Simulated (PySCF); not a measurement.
**Spinor energies of Bk(75+) (berkelium, charge +75)**

Start: [Ar] 3d4; 3d3/2 filled at m_j = -3/2, -1/2, +1/2, +3/2. Calculated with PySCF 2.14 in an even-tempered Gaussian basis (15 s from 29 bohr⁻², ratio 2.8; 13 p from 38 bohr⁻², ratio 2.8; 8 d from 38 bohr⁻², ratio 2.8; 3 f from 120 bohr⁻², ratio 3): generalised Hartree-Fock with the X2C-1e Hamiltonian and a Gaussian nucleus; one run each with spin-orbit coupling (SO) switched off, then screened by Boettger's factors.

```
spinor shell  electrons  ε, spin-free (eV)  ε, screened SO (eV)  weight of nominal j (screened SO)  rms radius, screened SO (bohr)
       1s1/2          2          -138589.1            -138463.1                              1.000                          0.0140
       2s1/2          2           -31441.6             -31393.5                              1.000                          0.0567
       2p1/2          2           -26803.1             -30570.8                              1.000                          0.0472
       2p3/2          4           -26803.1             -25494.1                              1.000                          0.0572
       3s1/2          2           -11987.4             -11971.8                              1.000                           0.141
       3p1/2          2           -10656.6             -11653.9                              1.000                           0.133
       3p3/2          4           -10656.6             -10296.6                              1.000                           0.151
       3d3/2          4            -9756.5              -9892.1                              1.000                           0.128
```

```tsv
quantity	spin-free	screened SO
E (hartree)	-25577.98065	-25717.63990
M_J	0	0
⟨J²⟩	4.000	0.000
⟨L²⟩	6.000	2.608
⟨S²⟩	6.000	2.608
```

Breit and QED terms are absent; they matter most for the inner s and p1/2 levels.

Densities and radii are taken from the X2C orbitals without a picture-change correction, which distorts them close to the nucleus.

Without spin-orbit coupling the j labels of p, d and f shells carry no meaning; the spin-free column gives the mean over the occupied spinors of each nl shell, and its ⟨J²⟩ belongs to a mixture of degenerate components.

Of two timed runs behind this, the shorter took 6.8 s of wall time and the longer 12 s, on one thread of Arm Neoverse V1. The hosts were shared with other jobs. Work shared with other runs, such as the integrals, isn't counted.
